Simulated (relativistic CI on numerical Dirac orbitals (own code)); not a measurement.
## Electric-dipole transitions in Og54+

Method of calculation: Dirac-Coulomb-Breit CI, orbitals from a KLI potential per configuration, model QED (radiative potential, 1s self-energy scaled to tabulated hydrogen-like ionisation energies up to Z = 110 and extrapolated), unscaled Slater integrals (own radial code, finite nucleus).

Configuration list (outside the closed core [Kr] 4d10): 4f¹⁴5s²5p², 4f¹⁴5s²5p5d, 4f¹⁴5s5p³, 4f¹⁴5s²5d², 4f¹⁴5p⁴, 4f¹⁴5s²5p5f, 4f¹⁴5s5p²5d, 4f¹⁴5s²5p5g, 4f¹⁴5s²5f², 4f¹⁴5s5p²5f, 4f¹⁴5p²5d², 4f¹²5s²5p⁴, 4f¹⁴5s²5d5f, 4f¹⁴5s5p²5g, 4f¹⁴5s²5p6s, 4f¹⁴5s²5g², 4f¹³5s²5p³, 4f¹⁴5s5p5d², 4f¹⁴5s²5d6s, 4f¹⁴5p³5d, 4f¹³5s5p⁴, 4f¹⁴5p²5f², 4f¹⁴5s²5d5g, 4f¹⁴5s²5p6p, 4f¹⁴5s5p5d5f, 4f¹⁴5s²5f6s, 4f¹⁴5p³5f, 4f¹⁴5s²5f5g, 4f¹⁴5p²5g², 4f¹⁴5s5p5d6s, 4f¹³5s²5p5d², 4f¹⁴5s²5p6d, 4f¹⁴5s²6s², 4f¹⁴5s5p²6s, 4f¹⁴5p³6s, 4f¹³5s²5p²5d. Levels of other configurations are missing.

```
λ vac (nm)                 Lower                    Upper   A (s⁻¹)  E lower (Ry)  E upper (Ry)
    2.0682   4f¹³5s²5p³ ³G5 [26]  4f¹³5s²5p²5d ³G°5 [315]  1.78e+13        67.521       111.581
    2.0716  4f¹⁴5s²5p5d ³F°2 [6]      4f¹⁴5s²5d² ³F2 [91]  1.25e+13        42.406        86.394
    2.0764   4f¹³5s²5p³ ³G5 [26]  4f¹³5s²5p²5d ³F°4 [311]  1.69e+13        67.521       111.409
    2.0789   4f¹³5s²5p³ ³G5 [26]  4f¹³5s²5p²5d ³H°6 [309]  1.53e+13        67.521       111.355
    2.0885  4f¹⁴5s5p²5d ³D2 [11]   4f¹⁴5s5p5d² ³D°2 [140]  2.12e+13        52.002        95.636
    2.0907    4f¹⁴5s²5p² ³P0 [1]     4f¹⁴5s²5p5d ³D°1 [7]  1.81e+13         0.000        43.587
    2.0965    4f¹⁴5s5p³ ¹P°1 [5]     4f¹⁴5s5p²5d ³F2 [68]  1.25e+13        38.675        82.142
    2.0984  4f¹⁴5s²5p5f ³G4 [20]   4f¹⁴5s²5d5f ³H°5 [270]  1.22e+13        66.109       109.536
    2.1004    4f¹⁴5s5p³ ³P°2 [4]     4f¹⁴5s5p²5d ³D2 [59]  1.25e+13        37.675        81.061
    2.1043  4f¹⁴5s5p²5d ³D3 [12]   4f¹⁴5s5p5d² ³F°4 [174]  1.40e+13        56.802       100.108
    2.1044    4f¹⁴5s²5p² ¹D2 [3]    4f¹⁴5s²5p5d ³F°3 [36]  1.15e+13        28.692        71.996
    2.1069  4f¹⁴5s²5p5d ³F°3 [9]     4f¹⁴5s²5d² ¹G4 [115]  1.23e+13        47.700        90.951
    2.1075  4f¹⁴5s5p²5d ³D3 [12]   4f¹⁴5s5p5d² ³D°3 [173]  1.38e+13        56.802       100.042
    2.1085    4f¹⁴5s5p³ ³P°2 [4]     4f¹⁴5s5p²5d ³D3 [57]  8.48e+12        37.675        80.893
    2.1166  4f¹⁴5s²5p5f ³G3 [16]   4f¹⁴5s²5d5f ³H°4 [251]  1.36e+13        64.468       107.521
    2.1288  4f¹⁴5s²5p5d ³D°1 [7]      4f¹⁴5s²5d² ³F2 [91]  1.42e+13        43.587        86.394
    2.3581    4f¹⁴5s²5p² ¹D2 [3]      4f¹⁴5s5p³ ¹D°2 [24]  1.08e+13        28.692        67.337
    2.3635  4f¹⁴5s²5p5d ³D°1 [7]     4f¹⁴5s5p²5d ³F2 [68]  1.06e+13        43.587        82.142
    2.3936  4f¹⁴5s²5p5d ³P°2 [8]     4f¹⁴5s5p²5d ³D3 [88]  8.30e+12        47.645        85.717
    4.7941    4f¹⁴5s²5p² ¹D2 [3]     4f¹⁴5s²5p5d ³F°3 [9]  1.29e+12        28.692        47.700
```

Terms are leading LS components. Brackets give the number of a level in order of energy, since labels repeat. The list gives strong lines, with weight on those to low levels, without lines whose two gauges differ by over a factor of 2.5, among the lowest 400 of 2374 levels, so that lines to higher ones, which can be the strongest, are missing. Levels whose partners in the same complex of configurations lie outside the list can be far off, and so can their lines. Rates are taken at the computed energies, electric ones in the length gauge.

At this charge energies of transitions that change n are usually good to better than 1 %, and those within a shell (Δn = 0) to a few per cent.

From the table, what is the radiative lifetime of 4f¹⁴5s²5d² ³F2?

The listed rates from this level add up to about 2.67e+13 s⁻¹, 99 % of its decay; with all channels τ = 3.73e-14 s.

LS names give the leading component of a level, which can be under half, so a name can repeat, a term be missing and a line seem to break the LS rules.

Cost: the calculation behind this needed 2.7 s of wall time on one thread (processor not recorded).
